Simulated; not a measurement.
Isolated molecules relaxed with PBE0-D4/def2-TZVP; ΔE leaves out vibrations. CCSD(T)/CBS adds triple-zeta CCSD(T) − MP2 to the extrapolated MP2 energy (def2 sets, frozen cores). DFT in def2-TZVPP. For Ge outer-core shells are correlated without core-valence functions, which leaves a few kJ/mol of doubt a bond. Scalar relativity is left out up to krypton. Each species was taken in one conformer, which may not be the lowest.

Consider the redistribution: `C[SiH2]C[SiH2]O` + `ClC[SiH2][GeH3]` → `O[SiH2][SiH2]CCl` + `C[SiH2][CH2][GeH3]`.

```tsv
level	ΔE (eV)
ωB97M-V	0.51
HF/CBS(def2)	0.47
```

Task: What does CCSD(T)/CBS give? (An estimate is asked.)

Result: Computed: +0.46 eV. The listed levels differ from it by 0.05, 0.01 eV.

Largest T1 diagnostic among the species: 0.011.

CCSD(T)/CBS has its own doubt, a few kJ/mol and more with outer-core shells, so smaller differences from it don't rank the levels.

Wall time of a run on species here: PBE0-D4/def2-TZVP vibrational analysis, 2.4 min. It ran on 4 threads (processor not recorded). Development build of the program.
